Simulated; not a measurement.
Values are calculated unless marked as measured or tabulated.
The americium ion Am4+, 91 electrons, occupied as [Rn] 5f5. Level of theory: scalar-relativistic Kohn-Sham, r2SCAN, spin-unpolarised, spherical densities, finite nucleus; meta-GGA in the generalised Kohn-Sham scheme; Fermi nuclear charge, rms radius 5.9048 fm (a radial shooting solver on a logarithmic mesh with Libxc functionals).

X-ray form factor f0, the Fourier transform of the density (f0(0) = 91):

sin(theta)/lambda (1/angstrom)  f0 (electrons)
0.05                                    90.155
0.1                                     87.764
0.15                                    84.205
0.2                                     79.966
0.25                                    75.504
0.3                                     71.157
0.4                                     63.447
0.5                                     57.144
0.6                                     51.882
0.8                                     43.379
1                                       36.863
1.25                                    30.614
1.5                                     25.632
2                                       18.523

Timing: the calculation behind this needed 0.17 s on one thread (processor not recorded).
